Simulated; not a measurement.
## One step, several reactants

1,1-elimination: in every member these bonds form or tighten: H–N; these break or loosen: H–Si, N–Si. Only the spectator groups change.

Gas-phase electronic energies, without zero-point energy, by CCSD(T) at an estimated basis limit (MP2 extrapolated from triple and quadruple zeta, plus CCSD(T) − MP2 in triple zeta); the program, def2-TZVPP and QZVPP, frozen cores, on PBE0-D4/def2-TZVP structures. Extrapolation: Hartree–Fock as exp(−7.88 √X), correlation as X^−2.97. All energies, in eV, count from the reactant; the end structure is reached by relaxing down from the saddle. Brackets give SMILES, or, where every atom is bracketed, only which atoms are joined. Steps whose reference was doubtful or whose search ended elsewhere are left out.

| reactants | products | saddle | end structure |
| --- | --- | --- | --- |
| SiNH₅O₂ ([NH2][SiH]([OH])[OH]) | SiH₂O₂ ([OH][Si][OH]) + NH₃, still joined by a dative N–Si bond | 3.413 | 1.709 |
| CH₇NO₂Si ([CH3][NH][SiH]([OH])[OH]) | SiH₂O₂ ([OH][Si][OH]) + CH₅N ([CH3][NH2]), still joined by a dative N–Si bond | 3.353 | 1.514 |
| C₂H₉NSi (C[SiH](C)N) | C₂H₆Si (C[Si]C) + NH₃, still joined by a dative N–Si bond | 3.358 | 1.957 |
| C₂H₉NSi (CN[SiH2]C) | CH₄Si ([CH3][SiH]) + CH₅N ([CH3][NH2]), still joined by a dative N–Si bond | ? | 1.643 |
| CH₉NSi₂ ([CH3][NH][SiH2][SiH3]) | Si₂H₄ ([SiH][SiH3]) + CH₅N ([CH3][NH2]), still joined by a dative N–Si bond | 2.940 | 1.235 |

Problem. Fit a straight line of the saddle against the end structure to the 4 complete rows, and use it to predict the missing value.

Solution. Means: x̄ = 1.604, ȳ = 3.266. Σ(x − x̄)(y − ȳ) = 0.1604 and Σ(x − x̄)² = 0.2799, so the slope is 0.573 (correlation 0.80, a loose relation). For x = 1.643: y = 3.266 + 0.573 × (1.643 − (1.604)) = 3.288 eV. The calculation gives 3.161 eV, so the line misses by 0.127 eV.

Losses and insertions of silylenes and their heavier kin drive the gas-phase chemistry of silicon and germanium vapour deposition.

The T1 diagnostic stays at or below 0.015. The restricted Hartree–Fock reference is unstable towards an unrestricted one at one or more of these structures.

For scale, one of the runs: CCSD(T)/def2-TZVPP, 272 basis functions, launched by `dft run in.yaml --threads 4 --pin off --events-out ev --progress --plain --max-ram 9574MiB`. The run took 2.9 min on 4 CPU threads of an Intel Xeon (shared host), with 6.8 GiB of host memory at its peak.
